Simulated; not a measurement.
A nudged elastic band was laid between two geometries of CH$_{2}$BClO$_{2}$ (7 atoms, charge 0, multiplicity 1).

These are results of RKS PBE-D4/6-31G*, not measurements.

```json
{
 "movable images": "9",
 "climbing image": "yes",
 "spring": "5.0 eV/Å²",
 "optimiser": "quadratic models (default)",
 "start path": "through a guess of the saddle point",
 "force threshold": "0.05 eV/Å",
 "iteration limit": "45",
 "end points": "relaxed"
}
```

Image 0:

```xyz
7
Properties=species:S:1:pos:R:3
O -1.075 0.094 1.499
B -0.294 -0.114 0.420
O -0.178 -0.931 -0.668
C 0.841 0.181 -0.537
Cl 0.723 1.441 -1.793
H -1.822 -0.538 1.528
H 1.867 -0.201 -0.496
```

Image 10:

```xyz
7
Properties=species:S:1:pos:R:3
O -1.407 -0.462 1.184
B -0.423 -0.379 0.263
O -0.042 -1.055 -0.855
C 0.781 0.153 -0.495
Cl 0.652 1.513 -1.648
H -1.337 0.253 1.845
H 1.837 -0.092 -0.340
```

(1) What changes between the two ends?

(2) What energy profile does the band end with?

(3) What is the geometry of the highest image?

(4) What are the harmonic wavenumbers there?

The band took 16 iterations and about 5 core-minutes.

Answers

(1) No bond is made or broken. The dihedral H6–O1–B2–O3 goes from -1 to -179°.

(2) The run converged. The highest image is number 4 of 0 to 10, 36.1 kJ/mol above the ends, which have the same energy within 2 meV. A vibrational analysis at the climbing image gives one clearly imaginary mode, 562i cm⁻¹: a first-order saddle point.

| image | path coordinate (Å) | energy (kJ/mol) | dihedral H6–O1–B2–O3 (°) |
| --- | --- | --- | --- |
| 0 | 0.00 | 0.0 | -1 |
| 1 | 0.25 | 3.2 | 11 |
| 2 | 0.49 | 14.3 | 34 |
| 3 | 0.74 | 29.1 | 64 |
| 4 | 0.98 | 36.1 | 93 |
| 5 | 1.15 | 32.8 | 112 |
| 6 | 1.32 | 24.4 | 129 |
| 7 | 1.49 | 14.6 | 144 |
| 8 | 1.66 | 6.4 | 159 |
| 9 | 1.82 | 1.6 | 171 |
| 10 | 1.99 | 0.1 | -179 |

(3) 
```xyz
7
Properties=species:S:1:pos:R:3
O -1.474 0.017 1.121
B -0.447 -0.166 0.254
O -0.110 -0.972 -0.786
C 0.824 0.199 -0.508
Cl 0.842 1.436 -1.790
H -1.422 -0.446 1.975
H 1.848 -0.136 -0.312
```

(4) 562i, 148, 329, 389, 500, 620, 695, 819, 884, 991, 1171, 1251, 1652, 3109, 3750 cm⁻¹.

Time of the run: 5.3 min on 1 CPU thread of a shared host.
